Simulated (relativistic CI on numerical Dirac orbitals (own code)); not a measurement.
Line list: Electric-dipole lines, Es⁵³⁺

Computed by Dirac-Coulomb-Breit CI, KLI orbitals optimised for each configuration, a model potential for QED, unscaled Slater integrals (own radial code, finite nucleus).

CI space (outside the closed core [Ar] 3d10): 4s2 4p6 4d10, 4s2 4p6 4d9 4f, 4s2 4p5 4d10 4f, 4s 4p6 4d10 4f, 4s2 4p6 4d9 5s, 4s2 4p6 4d9 5p, 4s2 4p6 4d9 5d, 4s2 4p5 4d10 5s, 4p6 4d10 4f2, 4p6 4d9 4f3, 4p5 4d10 4f3, 4p6 4d9 4f2 5s, 4p6 4d9 4f2 5p, 4p6 4d9 4f2 5d. Double excitations out of closed p, d and f shells are left out; levels of such configurations are missing from the list, as are those of other unlisted configurations, and high levels can miss mixing partners. These lack a partner that the ground configuration has and come out too high: 4s2 4p5 4d10 5s.

```
λ vac (Å)                      Lower                       Upper   A (s⁻¹)  log gf  S velocity/length
   9.4704      4s2 4p6 4d10 1S_0 [1]  4s2 4p5 4d10 5s 1P°_1 [51]  1.73e+13   -0.16               0.92
   10.437      4s2 4p6 4d10 1S_0 [1]   4s2 4p6 4d9 5p 1P°_1 [44]  1.25e+13   -0.21               0.97
   11.277      4s2 4p6 4d10 1S_0 [1]   4s2 4p6 4d9 5p 3D°_1 [37]  9.65e+12   -0.26               0.92
   17.154  4s2 4p6 4d9 4f 3F°_2 [15]   4s2 4p5 4d10 4f 3F_2 [39]  7.33e+12    0.21               0.92
   17.234  4s2 4p6 4d9 4f 3P°_2 [17]   4s2 4p5 4d10 4f 3D_3 [40]  6.58e+12    0.31               0.93
   17.289  4s2 4p6 4d9 4f 3H°_5 [18]   4s2 4p5 4d10 4f 3G_4 [41]  1.15e+13    0.67               0.93
   17.306  4s2 4p6 4d9 4f 3H°_4 [14]   4s2 4p5 4d10 4f 3G_3 [38]  1.20e+13    0.58               0.94
   17.438  4s2 4p6 4d9 4f 3G°_4 [20]   4s2 4p5 4d10 4f 3G_4 [41]  5.30e+12    0.34               0.95
   17.460  4s2 4p6 4d9 4f 3F°_3 [19]   4s2 4p5 4d10 4f 3D_3 [40]  6.77e+12    0.34               0.95
   17.583  4s2 4p6 4d9 4f 3G°_3 [16]   4s2 4p5 4d10 4f 3G_3 [38]  4.95e+12    0.21               0.96
   20.269  4s2 4p5 4d10 4f 3G_5 [26]   4s 4p6 4d10 4f 3F°_4 [58]  7.42e+12    0.61               0.96
   20.282  4s2 4p5 4d10 4f 3G_4 [23]   4s 4p6 4d10 4f 3F°_3 [53]  7.63e+12    0.52               0.96
   27.312      4s2 4p6 4d10 1S_0 [1]   4s2 4p6 4d9 4f 1P°_1 [21]  1.08e+13    0.56               0.71
   32.606  4s2 4p6 4d9 4f 3F°_4 [10]   4s2 4p5 4d10 4f 3F_4 [28]  9.47e+11    0.13               0.90
   32.767   4s2 4p6 4d9 4f 3H°_5 [4]   4s2 4p5 4d10 4f 3G_4 [23]  2.32e+12    0.53               0.88
   32.794   4s2 4p6 4d9 4f 3H°_6 [8]   4s2 4p5 4d10 4f 3G_5 [26]  2.25e+12    0.60               0.88
   32.816   4s2 4p6 4d9 5s 3D_3 [30]  4s2 4p5 4d10 5s 3P°_2 [50]  3.06e+12    0.39               0.80
   32.826   4s2 4p6 4d9 4f 3D°_2 [5]   4s2 4p5 4d10 4f 3D_2 [24]  1.10e+12   -0.05               0.90
   32.830   4s2 4p6 4d9 4f 3F°_3 [6]   4s2 4p5 4d10 4f 3F_3 [25]  8.36e+11   -0.02               0.91
   32.837  4s2 4p6 4d9 4f 3G°_5 [11]   4s2 4p5 4d10 4f 3F_4 [28]  1.68e+12    0.39               0.88
   32.909   4s2 4p6 4d9 4f 3G°_4 [7]   4s2 4p5 4d10 4f 3F_3 [25]  1.84e+12    0.32               0.88
   33.040  4s2 4p6 4d9 4f 3F°_4 [10]   4s2 4p5 4d10 4f 1F_3 [27]  1.09e+12    0.10               0.87
   33.196   4s2 4p6 4d9 4f 3F°_3 [6]   4s2 4p5 4d10 4f 3D_2 [24]  1.28e+12    0.02               0.88
   33.376  4s2 4p6 4d9 4f 3D°_3 [12]   4s2 4p5 4d10 4f 1F_3 [27]  1.11e+12    0.11               0.91
   40.954  4s2 4p6 4d9 5p 3F°_2 [36]    4s2 4p6 4d9 5d 3G_3 [66]  2.23e+12    0.59               1.02
   41.048  4s2 4p6 4d9 5p 3F°_3 [35]    4s2 4p6 4d9 5d 3G_4 [55]  2.22e+12    0.70               1.02
   48.073   4s2 4p6 4d9 5s 3D_2 [33]   4s2 4p6 4d9 5p 3F°_3 [48]  1.37e+12    0.52               1.01
   48.090   4s2 4p6 4d9 5s 3D_3 [30]   4s2 4p6 4d9 5p 3F°_4 [42]  1.37e+12    0.63               1.01
   74.920  4s2 4p6 4d9 5p 3F°_3 [48]    4s2 4p6 4d9 5d 3G_4 [71]  5.03e+11    0.58               1.00
   74.945  4s2 4p6 4d9 5p 3F°_4 [42]    4s2 4p6 4d9 5d 3G_5 [61]  5.02e+11    0.67               1.00
```

Terms are leading LS components. Brackets give the number of a level in order of energy, since labels repeat. The list gives strong lines, with weight on those to low levels, among the lowest 200 of 2548 levels, so that lines to higher ones, which can be the strongest, are missing. Levels whose partners in the same complex of configurations lie outside the list can be far off, and so can their lines. Rates are taken at the computed energies, electric ones in the length gauge. A velocity-to-length ratio far from 1 marks an uncertain rate.

At this charge energies of transitions that change n are usually good to better than 1 %, and those within a shell (Δn = 0) to a few per cent.

LS names give the leading component of a level, which can be under half, so a name can repeat, a term be missing and a line seem to break the LS rules.

The calculation behind this needed 3.1 s on one thread of Arm Neoverse N1. The host was shared with other jobs.
